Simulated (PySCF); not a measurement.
Heavy-atom effects in SMILES [O+]#[C-]->[Au][c]1ccccc1, C₇H₅AuO

Cartesian coordinates in Å; atom numbers follow the order of the lines, from 1:
```xyz
14

Au   -0.084    0.009    2.537
C    -0.152    0.016    4.499
O    -0.192    0.020    5.629
C    -0.017    0.001    0.508
C    -1.189   -0.125   -0.262
C    -1.145   -0.133   -1.656
C     0.075   -0.014   -2.319
C     1.250    0.112   -1.579
C     1.203    0.119   -0.185
H    -2.159   -0.219    0.232
H    -2.071   -0.231   -2.228
H     0.111   -0.020   -3.412
H     2.212    0.205   -2.091
H     2.140    0.219    0.369
```

Level of theory for the GIAO shieldings: PBE0/pcSseg-1 (x2c-TZVPall-2c with s functions decontracted on Au), gas phase, finite nuclei, PBE0-D3(BJ)/def2-SVP geometry (PySCF integrals, density fitting).

Equivalent atoms are averaged.

Isotropic shieldings, spin-free X2C:
| atoms | σ (ppm) |
| --- | --- |
| Au1 | 6356 |
| O3 | -34.1 |
| C2 | 8.9 |
| C4 | 27.4 |
| C5/C9 | 40.3 |
| C6/C8 | 51.4 |
| C7 | 49.8 |
| H10/H14 | 23.62 |
| H11/H13 | 23.94 |
| H12 | 23.85 |

**Question.** Give the shieldings of the two-component calculation and the changes.

**Answer.** 
| atoms | place against the nearest atom past Zn | spin change | σ, full (ppm) |
| --- | --- | --- | --- |
| Au1 | itself | +4693 | 11049 |
| O3 | 2 bonds away | -3.3 | -37.4 |
| C2 | bonded | -24.7 | -15.8 |
| C4 | bonded | -12.9 | 14.5 |
| C5/C9 | 2 bonds away | -2.0 | 38.3 |
| C6/C8 | 3 bonds away | +0.5 | 51.9 |
| C7 | 4 bonds away | -0.1 | 49.8 |
| H10/H14 | 3 bonds away | +0.15 | 23.76 |
| H11/H13 | 4 bonds away | -0.13 | 23.81 |
| H12 | 5 bonds away | +0.10 | 23.95 |

Spin change: spin–orbit X2C less spin-free X2C; at a heavy nucleus it also holds the spin-dependent field terms, which shield all compounds of the element alike (a few ppm at F already). Among H and C the largest spin change is at C2 (bonded): deshielded by 24.7 ppm, so its chemical shift rises against a spin-free estimate.

**Question.** How much does spin–orbit coupling lower the total energy, and what happens to the HOMO–LUMO gap?

**Answer.** With screened-nuclear spin–orbit coupling the energy falls by 512.4 eV, nearly all of it in the cores of the heavy atoms; the gap goes from 4.69 to 4.60 eV.

Cost: of two timed runs behind this (inputs of 14 atoms), the shorter took 2.8 min of wall time and the longer 12 min, on one thread of Arm Neoverse V1. The hosts were shared, so the times are rough.
